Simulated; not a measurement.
Geometry optimisation, DFT LDA, scalar-relativistic, plane waves, PAW.

Input:

```yaml
accuracy: low
crystal:
  lattice:
    - [0.0, 5.43, 5.43]
    - [5.43, 0.0, 5.43]
    - [5.43, 5.43, 0.0]
  atoms:
    - { symbol: Si, position: [0.0, 0.0, 0.0] }
    - { symbol: Si, position: [0.125, 0.125, 0.125] }
    - { symbol: Si, position: [0.0, 0.0, 0.5] }
    - { symbol: Si, position: [0.125, 0.125, 0.625] }
    - { symbol: Si, position: [0.0, 0.5, 0.0] }
    - { symbol: Si, position: [0.125, 0.625, 0.125] }
    - { symbol: Si, position: [0.0, 0.5, 0.5] }
    - { symbol: Si, position: [0.125, 0.625, 0.625] }
    - { symbol: Si, position: [0.5, 0.0, 0.0] }
    - { symbol: Si, position: [0.625, 0.125, 0.125] }
    - { symbol: Si, position: [0.5, 0.0, 0.5] }
    - { symbol: Si, position: [0.625, 0.125, 0.625] }
    - { symbol: Si, position: [0.5, 0.5, 0.0] }
    - { symbol: Si, position: [0.625, 0.625, 0.125] }
    - { symbol: Si, position: [0.5, 0.5, 0.5] }
    - { symbol: Si, position: [0.625, 0.625, 0.625] }
    - { symbol: P, position: [0.3702818, 0.3818495, 0.8725413], spin: 1.0 }
magnetization:
  spin_polarized: true
basis:
  ecutwfc: 420.0
kpoints:
  mp_grid: { grid: [2, 2, 2] }
hamiltonian:
  xc: lda
  pseudopotentials: { kind: paw, paw: { folder: soft_1 } }
scf:
  occupations: { method: fermi_dirac, width: 0.02 }
  lower_state_search: "off"
relax:
  f_tol: 0.08
  max_steps: 25
  adjacent_minimum: "off"
```

Run as:

```bash
$ dft run input.yaml --threads 1 --pin off --max-ram 3072MiB --backend cpu --events-out ev --progress --plain --runs-dir out
```

Question: Where does it end, and by what steps?

Answer: The forces met the threshold. The force dipped under the threshold on the way, but the program's further checks kept it going. Limits of this set-up: coarse k mesh, PAW files made for another functional, a small cell, in which the defect meets its images, low accuracy level. After 9 steps the energy has fallen by 0.096 eV; Si8 moved furthest, 0.05 Å.

```
step  energy less start (eV)  largest force component (eV/Å)  accepted
   0                  0.0000                           0.652       yes
   1                 -0.0873                           0.184       yes
   2                 -0.0952                           0.027       yes
   3                 -0.0954                           0.022       yes
   4                 -0.0955                           0.014       yes
   5                 -0.0956                           0.010       yes
   6                 -0.0958                           0.016       yes
   7                 -0.0959                           0.013       yes
   8                 -0.0960                           0.008       yes
   9                 -0.0960                           0.006       yes
```

```xyz
17
Lattice="0.0000 5.4300 5.4300 5.4300 0.0000 5.4300 5.4300 5.4300 0.0000" Properties=species:S:1:pos:R:3
Si -0.011 -0.009 0.014
Si 1.352 1.362 1.312
Si 2.723 2.726 0.014
Si 4.073 4.072 1.362
Si 2.730 -0.016 2.701
Si 4.119 1.361 4.080
Si 5.420 2.725 2.711
Si 6.783 4.025 4.080
Si -0.011 2.726 2.706
Si 1.355 4.103 4.076
Si 2.724 5.420 2.709
Si 4.041 6.789 4.077
Si 2.725 2.724 5.442
Si 4.072 4.071 6.788
Si 5.419 5.419 5.443
Si 6.786 6.788 6.821
P 6.812 6.762 4.048
```

Whether the end is a true minimum wasn't checked by a vibrational analysis.

Time of the run: 33 s on 1 thread of AMD EPYC 9R45 96-Core Processor (Zen 5) (shared host), peak memory 0.67 GiB.
